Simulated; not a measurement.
Results of a calculation; reference values are marked as such.
Species: Bk XIII. Configuration: [Hg] 5f3 6p2. Code: a radial shooting solver on a logarithmic mesh with Libxc functionals. Model: Dirac Kohn-Sham, PBE, spin-unpolarised, spherical densities, point nucleus; open shells are shared between the two j in proportion to 2j + 1.

Radial electron density D(r) = 4 pi r^2 rho(r):

r (bohr),D(r) (e/bohr)
0.001921,65.84
0.002562,87.19
0.003417,110.8
0.004593,134.0
0.006127,150.3
0.008171,155.5
0.01099,148.0
0.01465,136.9
0.01954,138.2
0.02628,162.1
0.03505,187.7
0.04674,182.5
0.06284,156.8
0.08382,166.4
0.1118,186.8
0.1503,146.1
0.2005,119.3
0.2695,138.0
0.3595,98.05
0.4794,52.32
0.6446,43.72
0.8597,28.16
1.147,12.80
1.542,4.137
2.056,0.6164
2.743,0.02589
3.687,0.0001647

D(r) has 4 maxima, at r = 0.00791, 0.0389, 0.109, 0.267 bohr, and minima at 0.0167, 0.0686, 0.193 bohr, inside which lie 2.09, 10.85, 30.24 electrons.

The run behind this took 0.21 s (wall time) on one thread (processor not recorded).
